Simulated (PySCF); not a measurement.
Al2(mu-OH)2(H)4 (Al2H6O2), SMILES [OH][AlH2].[OH][AlH2] (of the two monomers; the molecule is their bridged dimer), neutral, multiplicity 1. Atoms are numbered in the order given.

```xyz
10

Al     0.0000     0.0000     1.4392
Al     0.0000     0.0000    -1.4392
O      0.0000    -1.1900     0.0000
H      0.0000    -2.1491     0.0000
H      1.3870     0.0000     2.2158
H     -1.3870     0.0000     2.2158
O      0.0000     1.1900     0.0000
H      0.0000     2.1491     0.0000
H      1.3870     0.0000    -2.2158
H     -1.3870     0.0000    -2.2158
```
Charge 0, spin multiplicity 1.

Geometry optimised at PBE0-D3(BJ)/def2-SVP. A frequency run showed that this geometry is not a minimum. The isomer is the one that the SMILES or the coordinates give; other isomers of the formula were not compared.

Method: PySCF with ωB97X/def2-TZVP.

Isolated molecule, no solvent.

The total energy comes out as -639.11319 hartree and the point group is D2h. The highest occupied level is -10.14 eV and the lowest empty level comes out as 1.31 eV. The orbital gap comes out as 11.45 eV, the dipole moment is 0.00 D and the quadrupole, principal values (traceless, Buckingham form, about the centre of nuclear charge) is -12.48, -10.87, 23.35 D·Å. The mean static polarisability comes out as 58.2 bohr³ (8.62 Å³) and the polarisability, principal values comes out as 53.4, 58.0, 63.1 bohr³.
